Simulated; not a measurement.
## Relative stability

The two ends of one reaction step of CH₆GaNO, closed shell (PBE0-D4/def2-TZVP).

A:

| atom | x (Å) | y (Å) | z (Å) |
| --- | --- | --- | --- |
| Ga1 | -0.0439 | 0.5421 | -0.1327 |
| O2 | -1.0089 | -1.3419 | -0.6408 |
| N3 | -0.9724 | 1.0064 | -1.5243 |
| H4 | -1.3502 | -0.6920 | -1.3351 |
| C5 | 1.0672 | 0.1898 | 1.4135 |
| H6 | -0.5135 | -2.0266 | -1.0985 |
| H7 | -1.0195 | 1.9725 | -1.8217 |
| H8 | 1.8655 | -0.5064 | 1.1509 |
| H9 | 0.4607 | -0.2557 | 2.2032 |
| H10 | 1.5150 | 1.1116 | 1.7855 |

B:

| atom | x (Å) | y (Å) | z (Å) |
| --- | --- | --- | --- |
| Ga1 | -0.2106 | -0.2137 | -0.2570 |
| O2 | -0.6973 | -1.8762 | -0.7316 |
| N3 | -0.9428 | 1.0137 | -1.3658 |
| H4 | -1.5392 | 0.7625 | -2.1350 |
| C5 | 0.9595 | 0.1666 | 1.2628 |
| H6 | -0.3354 | -2.5637 | -0.1710 |
| H7 | -0.8059 | 2.0056 | -1.2930 |
| H8 | 1.9285 | -0.3184 | 1.1281 |
| H9 | 0.5204 | -0.2158 | 2.1865 |
| H10 | 1.1227 | 1.2392 | 1.3758 |

Basis: def2-TZVPP; cores frozen in the correlated methods. Filled d shells of the heavier atoms are correlated. The def2 sets are not built for correlating such inner shells, so the correlated values are less sure here. B3LYP uses VWN-RPA correlation.

Task: Which structure is lower at CCSD(T), and by how much? (Judge from chemistry; the value comes from the calculation.)

Result: The calculation gives: B, by 2.251 eV (electronic energy, against the other). By their contacts, A is CH₆GaNO ([CH3][Ga]([NH])[OH2]) and B is CH₆GaNO ([CH3][Ga]([NH2])[OH]).

All methods give the same order:

```
      method  E(B) − E(A) (eV)
       SPW92            -1.921
      PBE-D4            -1.986
     BLYP-D4            -2.009
   r2SCAN-D4            -2.175
      B97M-V            -2.213
     PBE0-D4            -2.236
    B3LYP-D4            -2.214
  r2SCAN0-D4            -2.345
    BHLYP-D4            -2.489
CAM-B3LYP-D4            -2.342
     wB97X-V            -2.392
     wB97M-V            -2.293
      B2PLYP            -2.212
    PBE-QIDH            -2.337
  RPA on PBE            -2.174
          HF            -2.874
         MP2            -2.196
        CCSD            -2.385
     CCSD(T)            -2.251
```

The T1 diagnostic stays at or below 0.017.

Labels in which every atom is bracketed show which atoms are joined, not bond orders.

For scale, one of the runs: CCSD(T)/def2-TZVPP, 225 basis functions, launched by `dft run in.yaml --threads 4 --pin off --events-out ev --progress --plain --max-ram 9574MiB`. Time: 2.3 min of wall clock on 4 CPU threads of an Arm Neoverse V1; the host was shared. Peak host memory: 3.8 GiB.
